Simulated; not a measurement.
def2 core potentials replace the inner electrons of Te.

B3LYP has the VWN-RPA correlation part, as in Gaussian. 

Z-matrix (Å, degrees):
```
C
H 1 1.1036
H 1 1.1043 2 106.46
C 1 1.5224 2 108.53 3 -117.94
H 4 1.0995 1 111.63 2 -66.45
H 4 1.1028 5 108.09 1 124.14
C 1 1.5327 2 109.32 3 118.39
H 7 1.1046 1 109.12 2 63.86
H 7 1.1049 8 105.93 1 -117.54
C 7 1.5280 8 109.69 9 -118.39
H 10 1.1014 7 111.59 8 57.69
H 10 1.1026 11 107.70 7 122.14
H 10 1.1027 11 107.66 12 115.54
Te 4 2.1852 5 106.74 6 112.54
O 14 2.0258 4 94.30 5 73.58
H 15 0.9684 14 105.88 4 93.53
```
Charge 0, spin multiplicity 1.

Q: Estimate the hole reorganisation energy (four-point), adiabatic ionisation energy (no zero-point term) and HOMO that B3LYP-D3(BJ)/def2-TZVP // B3LYP-D3(BJ)/def2-SVP returns for this input.

A: 
- hole reorganisation energy (four-point): 0.558 eV
- adiabatic ionisation energy (no zero-point term): 7.69 eV
- HOMO: -5.78 eV
